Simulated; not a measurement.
Results of a calculation; reference values are marked as such.
No XIII, 90 electrons, occupied as [Rn] 5f4. Level of theory: scalar-relativistic Kohn-Sham, PBE, spin-unpolarised, spherical densities, point nucleus (a radial shooting solver on a logarithmic mesh with Libxc functionals).

Normalised radial functions P(r) = r R(r), r in bohr:

| r | 6s |
|---|---|
| 0.001773 | 0.1520 |
| 0.002346 | 0.1680 |
| 0.003104 | 0.1796 |
| 0.00414 | 0.1827 |
| 0.005477 | 0.1716 |
| 0.007306 | 0.1387 |
| 0.009666 | 0.0798 |
| 0.01289 | -0.0103 |
| 0.01706 | -0.1179 |
| 0.02275 | -0.2212 |
| 0.0301 | -0.2667 |
| 0.04015 | -0.1987 |
| 0.05312 | 0.0005 |
| 0.07085 | 0.2610 |
| 0.09375 | 0.3704 |
| 0.124 | 0.1528 |
| 0.1654 | -0.3076 |
| 0.2189 | -0.5032 |
| 0.292 | -0.0536 |
| 0.3863 | 0.6072 |
| 0.5152 | 0.5701 |
| 0.6817 | -0.3246 |
| 0.9093 | -1.1380 |
| 1.203 | -1.0819 |
| 1.605 | -0.5133 |
| 2.123 | -0.1265 |
| 2.832 | -0.0129 |
| 3.747 | -0.0005 |

6s: eigenvalue -270.25 eV, 5 radial nodes at r = 0.0125, 0.0531, 0.137, 0.298, 0.625 bohr, <r> = 1.06 bohr, 90 % of the charge inside 1.47 bohr.

Cost: the calculation behind this needed 0.18 s on one thread (processor not recorded).
